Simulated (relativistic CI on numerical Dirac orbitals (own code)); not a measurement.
# Es67+: sensitivity of the levels to the model

Base calculation: Dirac-Coulomb-Breit CI, separate exchange-only KLI orbitals for each configuration, model QED, unscaled Slater integrals.

Configuration list (outside the closed core [Ar] 3d10): 4s2 4p2, 4s2 4p 4d, 4s 4p3, 4s2 4d2, 4p4, 4s2 4p 4f, 4s 4p2 4d, 4s2 4f2, 4s 4p2 4f, 4p2 4d2, 4s2 4d 4f, 4s 4p 4d2, 4p3 4d, 4p2 4f2, 4s 4p 4d 4f, 4p3 4f. Levels of other configurations are missing.

Variants: (1) QED terms removed; (2) configuration mixing switched off. Shifts of the energy above 4s2 4p2 3P_0, in eV, for the lowest level and the first level of each name with at least 55 % of one term (blank where a level changes its place among those of its configuration and J or its character, or is not in the variant):

| Level | Base | Δ(1) | Δ(2) |
| --- | --- | --- | --- |
| 4s2 4p2 3P_0 | 0.00 | 0.00 | 0.00 |
| 4s2 4p2 3P_1 | 460.69 | -0.05 | +0.29 |
| 4s2 4p2 1D_2 | 467.03 | -0.05 | +0.71 |
| 4s2 4p 4d 3F°_2 | 705.00 | +1.03 | -0.18 |
| 4s2 4p2 3P_2 | 932.81 | -0.08 | +2.14 |
| 4s2 4p2 1S_0 | 946.93 | -0.08 | +2.77 |
| 4s2 4p 4f 3G_3 | 1073.79 | +1.07 | +0.44 |
| 4s 4p3 3D°_3 | 1097.49 | +3.88 | +2.41 |
| 4s 4p3 3P°_0 | 1105.95 | +3.80 | +4.48 |
| 4s 4p3 1D°_2 | 1120.47 | +3.71 | +6.89 |
| 4s2 4p 4d 3P°_0 | 1194.80 | +1.14 | -2.96 |
| 4s2 4p 4d 3F°_4 | 1267.03 | +0.80 | +0.71 |
| 4p4 3P_2 | 1288.00 | +7.54 | +10.65 |
| 4s2 4p 4d 3D°_3 | 1294.09 | +0.86 | -0.20 |
| 4s2 4p 4d 1P°_1 | 1299.24 | +0.83 | +0.61 |
| 4s 4p2 4d 5D_0 | 1322.36 | +5.26 | -3.13 |
| 4s 4p2 4d 3P_0 | 1386.98 | +4.90 | +2.44 |
| 4s 4p2 4d 3G_5 | 1428.17 | +4.79 | -0.06 |

At this charge energies of transitions that change n are usually good to better than 1 %, and those within a shell (Δn = 0) to a few per cent.

Ionisation energy from the two ground configurations alone: base 5256.09 eV. The NIST ASD value (theoretical) is 5260 eV.

LS names give the leading component of a level, which can be under half, so a name can repeat, a term be missing and a line seem to break the LS rules.

Cost: 3 timed runs behind this needed 0.8 to 1.2 s of wall time each, on one thread (processor not recorded).
